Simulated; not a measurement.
Values are calculated unless marked as measured or tabulated.
The mendelevium ion Md90+, configuration [Ne] 3s1. Code: a radial shooting solver on a logarithmic mesh with Libxc functionals. Model: scalar-relativistic Kohn-Sham, exchange-only PBE, spin-polarised, spherical densities, point nucleus; open shells are filled with parallel spins first (spin-orbit coupling, left out, can overturn this in heavy ions).

Normalised radial functions P(r) = r R(r), r in bohr:

r	1s up	2s down	3s up
0.00116	4.2892	1.7118	0.8904
0.001429	4.8047	1.9005	0.9869
0.001759	5.3487	2.0913	1.0835
0.002183	5.9305	2.2821	1.1786
0.002688	6.4875	2.4455	1.2576
0.003336	7.0335	2.5744	1.3159
0.004107	7.4913	2.6348	1.3353
0.005097	7.8482	2.5990	1.2996
0.006275	8.0251	2.4335	1.1917
0.007726	7.9854	2.1017	0.9915
0.009589	7.6666	1.5453	0.6680
0.01181	7.0665	0.7848	0.2378
0.01465	6.1499	-0.2299	-0.3188
0.01804	5.0441	-1.3702	-0.9152
0.02221	3.8268	-2.5610	-1.4841
0.02757	2.5947	-3.6732	-1.9050
0.03394	1.5817	-4.4186	-1.9811
0.04212	0.8101	-4.6624	-1.5616
0.05186	0.3538	-4.3077	-0.6256
0.06386	0.1236	-3.4621	0.7038
0.07925	0.0310	-2.3295	2.1366
0.09758	0.0058	-1.3117	3.0908
0.1211	0.0007	-0.5674	3.2573
0.1491	0.0000	-0.1907	2.6293
0.1851	0.0000	-0.0428	1.5874
0.2278	0.0000	-0.0066	0.7189
0.2805	0.0000	-0.0006	0.2285
0.3482	0.0000	0.0000	0.0443

1s up: eigenvalue -156545 eV, 0 radial nodes, <r> = 0.0118 bohr, 90 % of the charge inside 0.0220 bohr. 2s down: eigenvalue -37805 eV, 1 radial node at r = 0.0140 bohr, <r> = 0.0488 bohr, 90 % of the charge inside 0.0765 bohr. 3s up: eigenvalue -15444.9 eV, 2 radial nodes at r = 0.0130, 0.0575 bohr, <r> = 0.119 bohr, 90 % of the charge inside 0.174 bohr.

Cost: the run behind this took 0.07 s (wall time) on one thread (processor not recorded).
